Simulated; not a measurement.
The einsteinium ion Es95+, configuration [He] 2s2.

Method: non-relativistic Kohn-Sham, LB94 model potential, spin-polarised, spherical densities, point nucleus; relativity is left out, which matters for an element this heavy; computed with a radial shooting solver on a logarithmic mesh with Libxc functionals.

Energy parts (hartree):
| part | energy |
|---|---|
| kinetic | 12094.8020 |
| electron-nucleus | -24345.2356 |
| Hartree | 234.4148 |
(The LB94 potential has no energy functional, so no total or exchange-correlation energy is given.)

Orbitals (lengths in bohr, moments of r in powers of bohr; r(max) is where P^2 peaks):
orbital  occ.  eigenvalue (hartree)      <r^2>      <r>   r(max)
1s          2             -4789.793  0.0003089  0.01522  0.01013
2s          2             -1170.560   0.004422  0.06156  0.05357

The highest occupied level is 2s at -31853 eV. For comparison, the ionisation energy in NIST's Atomic Spectra Database is 38900 eV (theoretical). In exact Kohn-Sham theory the highest level is minus the ionisation energy, but local and semilocal functionals leave it too shallow, through self-interaction and a potential that decays too fast; potentials with the right tail come closer. The electron density at the nucleus is 6.873e+05 e/bohr^3. Summed over all electrons, <r^2> = 0.009461 bohr^2, which gives a Langevin (diamagnetic) susceptibility term of -0.00749 x 10^-6 cm^3/mol.

The run behind this needed 0.06 s of wall time on one thread (processor not recorded).
